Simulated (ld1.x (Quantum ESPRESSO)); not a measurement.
# Pseudopotential generation for erbium (Er): ultrasoft, LDA (PZ), scalar-relativistic.

The input file (ld1.x (Quantum ESPRESSO) 7.5):

```
&input
   title='Er', zed=68., rel=1, dft='PZ', iswitch=3,
   config='[Xe] 4f12 5d0 6s1.5 6p0.5',
   nld=4, rlderiv=2.90, eminld=-6.0, emaxld=5.0, deld=0.02
 /
 &inputp
   pseudotype=3, tm=.true., lloc=-1, rcloc=2.00,
   nlcc=.true., new_core_ps=.true., rcore=0.75,
   which_augfun='PSQ', rmatch_augfun_nc=.true.,
   file_pseudopw='Er.UPF', file_wfcaegen='ae.wfc', file_wfcncgen='nc.wfc', file_beta='beta', file_chi='chi', file_wfcusgen='us.wfc'
 /
8
5S  1  0   2.00   0.00  2.15  2.35  0.0
6S  2  0   1.50   0.00  2.15  2.35  0.0
5P  2  1   6.00   0.00  2.00  2.45  0.0
6P  3  1   0.50   0.00  2.00  2.45  0.0
5D  3  2   0.00   0.00  2.35  2.65  0.0
5D  3  2   0.00   4.15  2.35  2.65  0.0
4F  4  3  12.00   0.00  0.85  0.95  0.0
4F  4  3   0.00   1.25  0.85  0.95  0.0
 &test
   configts(1)='4f12 5s2 5p6 5d0 6s1.5 6p0.5'
 /
```

Command:

```bash
ld1.x < Er.in > Er.out
```

Resulting log (shortened: banner, matrices, multipoles, cross overlaps and the repeated all-electron block are left out):

```
Program LD1 v.7.5
     --------------------------- All-electron run ----------------------------

     Er
     scalar relativistic calculation

     atomic number is 68.00
     dft =PZ   lsd =0 sic =0 latt =0  beta=0.20 tr2=1.0E-14
     Exchange-correlation= PZ
                           (   1   1   0   0   0   0   0)
     mesh =1267 r(mesh) = 100.03222 a.u. xmin = -7.00 dx = 0.01250
     1 Ry =  13.60569312 eV, c = 137.03599908

     n l     nl                  e(Ry)          e(Ha)          e(eV)
     1 0     1S 1( 2.00)     -4213.4024     -2106.7012    -57326.2595
     2 0     2S 1( 2.00)      -707.9641      -353.9821     -9632.3425
     2 1     2P 1( 6.00)      -626.4120      -313.2060     -8522.7698
     3 0     3S 1( 2.00)      -158.6306       -79.3153     -2158.2790
     3 1     3P 1( 6.00)      -133.8264       -66.9132     -1820.8013
     4 0     4S 1( 2.00)       -31.2923       -15.6461      -425.7530
     4 1     4P 1( 6.00)       -23.1307       -11.5653      -314.7088
     3 2     3D 1(10.00)      -102.7241       -51.3621     -1397.6329
     5 0     5S 1( 2.00)        -3.8826        -1.9413       -52.8252
     5 1     5P 1( 6.00)        -2.0083        -1.0042       -27.3247
     4 2     4D 1(10.00)       -12.1993        -6.0997      -165.9802
     4 3     4F 1(12.00)        -0.3042        -0.1521        -4.1391
     5 2     5D 1( 0.00)        -0.1212        -0.0606        -1.6491
     6 0     6S 1( 1.50)        -0.3276        -0.1638        -4.4578
     6 1     6P 1( 0.50)        -0.1141        -0.0571        -1.5524

     final scf error:  5.3E-15 reached in  37 iterations

     Etot =  -26156.120068 Ry,  -13078.060034 Ha, -355872.142934 eV

     Ekin =   28354.465315 Ry,   14177.232658 Ha,  385782.153746 eV
     Encl =  -64208.197333 Ry,  -32104.098666 Ha, -873597.028889 eV
     Eh   =   10236.293582 Ry,    5118.146791 Ha,  139271.869197 eV
     Exc  =    -538.681633 Ry,    -269.340816 Ha,   -7329.136988 eV

     normalization and overlap integrals

     s(1S/1S) =  1.000000  <r> =   0.0204  <r2> =    0.0006  r(max) =   0.0128
     s(2S/2S) =  1.000000  <r> =   0.0865  <r2> =    0.0088  r(max) =   0.0728
     s(2P/2P) =  1.000000  <r> =   0.0767  <r2> =    0.0072  r(max) =   0.0596
     s(3S/3S) =  1.000000  <r> =   0.2256  <r2> =    0.0581  r(max) =   0.2081
     s(3P/3P) =  1.000000  <r> =   0.2247  <r2> =    0.0585  r(max) =   0.2030
     s(4S/4S) =  1.000000  <r> =   0.5084  <r2> =    0.2919  r(max) =   0.4750
     s(4P/4P) =  1.000000  <r> =   0.5394  <r2> =    0.3312  r(max) =   0.4931
     s(3D/3D) =  1.000000  <r> =   0.2039  <r2> =    0.0488  r(max) =   0.1662
     s(5S/5S) =  1.000000  <r> =   1.2524  <r2> =    1.7693  r(max) =   1.1113
     s(5P/5P) =  1.000000  <r> =   1.4973  <r2> =    2.5619  r(max) =   1.2751
     s(4D/4D) =  1.000000  <r> =   0.5840  <r2> =    0.3963  r(max) =   0.5120
     s(4F/4F) =  1.000001  <r> =   0.8306  <r2> =    0.9675  r(max) =   0.5056
     s(5D/5D) =  1.000000  <r> =   3.3375  <r2> =   14.3658  r(max) =   2.0761
     s(6S/6S) =  1.000000  <r> =   3.9054  <r2> =   17.4144  r(max) =   3.2560
     s(6P/6P) =  1.000000  <r> =   5.6753  <r2> =   37.1927  r(max) =   4.6205

     ------------------------ End of All-electron run ------------------------

     --------------------- Generating US pseudopotential ---------------------

      Generating local potential from pseudized AE potential:
      Matching radius rcloc =   2.0000

      Local pseudo, rcloc= 2.025 Estimated cut-off energy=     6.06 Ry

      Computing core charge for nlcc:

       r > 0.75 : true rho core
      Core charge pseudized with two Bessel functions
      Integrated core pseudo-charge :  26.31
      Wfc-us  5S rcutus= 2.353  Estimated cut-off energy=    10.31 Ry
      Wfc-us  6S rcutus= 2.353  Estimated cut-off energy=    21.07 Ry
      Wfc-us  5P rcutus= 2.473  Estimated cut-off energy=    14.00 Ry
      Wfc-us  6P rcutus= 2.473  Estimated cut-off energy=    26.10 Ry
      Wfc-us  5D rcutus= 2.666  Estimated cut-off energy=    15.84 Ry
      Wfc-us  5D rcutus= 2.666  Estimated cut-off energy=    16.24 Ry
      Wfc-us  4F rcutus= 0.956  Estimated cut-off energy=   171.70 Ry
      Wfc-us  4F rcutus= 0.956  Estimated cut-off energy=   184.00 Ry

     Q pseudized with Bessel functions
     Expected ecutrho=     871.7735 due to l1=  3   l2=  3

     ------------------- End of pseudopotential generation -------------------

     Computing logarithmic derivative in   2.89146
     Computing logarithmic derivative in   2.89146
     Computing the partial wave expansion
     R is outside the sphere for l=    0 j= 0.00
     R is outside the sphere for l=    0 j= 0.00
     R is outside the sphere for l=    1 j= 0.00
     R is outside the sphere for l=    1 j= 0.00
     R is outside the sphere for l=    2 j= 0.00
     R is outside the sphere for l=    2 j= 0.00
     R is outside the sphere for l=    3 j= 0.00
     R is outside the sphere for l=    3 j= 0.00

     ---------------------- Testing the pseudopotential ----------------------

     Er
     scalar relativistic calculation

     atomic number is 68.00   valence charge is 22.00
     dft =PZ   lsd =0 sic =0 latt =0  beta=0.20 tr2=1.0E-14
     mesh =1267 r(mesh) = 100.03222 xmin = -7.00 dx = 0.01250

     n l     nl             e AE (Ry)        e PS (Ry)    De AE-PS (Ry)
     4 3     4F   1(12.00)       -0.30422       -0.30418       -0.00004
     1 0     5S   1( 2.00)       -3.88258       -3.88256       -0.00002
     2 1     5P   1( 6.00)       -2.00833       -2.00832       -0.00001
     3 2     5D   1( 0.00)       -0.12121       -0.12120       -0.00001
     2 0     6S   1( 1.50)       -0.32764       -0.32763       -0.00001
     3 1     6P   1( 0.50)       -0.11410       -0.11410       -0.00000

     eps = 8.6E-15  iter =  8

     Etot =  -26156.120068 Ry,  -13078.060034 Ha, -355872.142934 eV
     Etotps =  -525.834221 Ry,    -262.917110 Ha,   -7154.339042 eV

     Ekin =     198.891119 Ry,      99.445560 Ha,    2706.051534 eV
     Encl =    -882.280109 Ry,    -441.140054 Ha,  -12004.032411 eV
     Ehrt =     404.494696 Ry,     202.247348 Ha,    5503.430699 eV
     Ecxc =    -169.548899 Ry,     -84.774449 Ha,   -2306.830283 eV
     (Ecc =    -103.692511 Ry,     -51.846255 Ha,   -1410.808480 eV)
     Epseu=     -77.391028 Ry,     -38.695514 Ha,   -1052.958580 eV

     ---------------------- End of pseudopotential test ----------------------
```

The ghost test of this file was not conclusive. Its overlap operator is not positive definite in a basis up to 400 Ry (lowest eigenvalue p -0.56), so the file is unfit for use: the generalised eigenproblem breaks down once the basis is large enough, and its test numbers describe a broken file.

Generation and configuration tests took about 2.1 s on one core of a shared server CPU.

Transferability test of the new file with ld1.x, input:

```
&input
   title='Er', zed=68., rel=1, dft='PZ', iswitch=2,
   config='[Xe] 4f12 5d0 6s1.5 6p0.5'
 /
 &test
   file_pseudo='Er.UPF', nconf=10,
   configts(1)='4f12 5s2 5p6 5d0 6s1.5 6p0.5',
   configts(2)='4f12 5s2 5p6 5d0 6s2 6p0',
   configts(3)='4f12 5s2 5p6 5d0 6s1 6p0',
   configts(4)='4f12 5s2 5p6 5d0 6s0 6p0',
   configts(5)='4f12 5s2 5p6 5d0 6s1.5 6p0',
   configts(6)='4f10 5s2 5p6 5d0 6s0 6p0',
   configts(7)='4f13 5s2 5p6 5d0 6s0 6p0',
   configts(8)='4f12 5s2 5p6 5d0 6s0 6p2',
   configts(9)='4f12 5s2 5p6 5d0 6s1.5 6p0.5', lsdts(9)=1,
   configts(10)='4f12 5s2 5p6 5d0 6s2 6p0', lsdts(10)=1
 /
```

```bash
ld1.x < Er.test.in > Er.test.out
```

Pseudopotential blocks of its output, shortened (energy terms left out):

```
     ---------------------- Testing the pseudopotential ----------------------

     n l     nl             e AE (Ry)        e PS (Ry)    De AE-PS (Ry)
     4 3     4F   1(12.00)       -0.30422       -0.30418       -0.00004
     1 0     5S   1( 2.00)       -3.88258       -3.88256       -0.00002
     2 1     5P   1( 6.00)       -2.00833       -2.00832       -0.00001
     3 2     5D   1( 0.00)       -0.12121       -0.12120       -0.00001
     2 0     6S   1( 1.50)       -0.32764       -0.32763       -0.00001
     3 1     6P   1( 0.50)       -0.11410       -0.11410       -0.00000

     eps = 8.1E-15  iter =  8

     Etot =  -26156.120068 Ry,  -13078.060034 Ha, -355872.142935 eV
     Etotps =  -525.834221 Ry,    -262.917110 Ha,   -7154.339040 eV

     ---------------------- End of pseudopotential test ----------------------

          ---------------------- Testing the pseudopotential ----------------------

     n l     nl             e AE (Ry)        e PS (Ry)    De AE-PS (Ry)
     4 3     4F   1(12.00)       -0.24649       -0.23838       -0.00812  !
     1 0     5S   1( 2.00)       -3.82303       -3.82616        0.00314
     2 1     5P   1( 6.00)       -1.94933       -1.95475        0.00542  !
     3 2     5D   1( 0.00)       -0.07944       -0.08167        0.00223
     2 0     6S   1( 2.00)       -0.29331       -0.29323       -0.00008
     3 1     6P   1( 0.00)       -0.08701       -0.08803        0.00101

     eps = 3.4E-15  iter = 19

     Etot =  -26156.224843 Ry,  -13078.112421 Ha, -355873.568468 eV
     Etotps =  -525.938724 Ry,    -262.969362 Ha,   -7155.760880 eV
     dEtot_ae =      -0.104775 Ry
     dEtot_ps =      -0.104503 Ry,   Delta E=      -0.000271 Ry

     ---------------------- End of pseudopotential test ----------------------

          ---------------------- Testing the pseudopotential ----------------------

     n l     nl             e AE (Ry)        e PS (Ry)    De AE-PS (Ry)
     4 3     4F   1(12.00)       -0.73665       -0.73620       -0.00045
     1 0     5S   1( 2.00)       -4.31859       -4.31866        0.00007
     2 1     5P   1( 6.00)       -2.44328       -2.44385        0.00057
     3 2     5D   1( 0.00)       -0.51046       -0.51059        0.00013
     2 0     6S   1( 1.00)       -0.68626       -0.68580       -0.00046
     3 1     6P   1( 0.00)       -0.41322       -0.41371        0.00048

     eps = 8.8E-15  iter = 13

     Etot =  -26155.739420 Ry,  -13077.869710 Ha, -355866.963953 eV
     Etotps =  -525.453451 Ry,    -262.726725 Ha,   -7149.158403 eV
     dEtot_ae =       0.380648 Ry
     dEtot_ps =       0.380770 Ry,   Delta E=      -0.000122 Ry

     ---------------------- End of pseudopotential test ----------------------
```

The test run then stopped with an error in chargeps: “negative rho”.
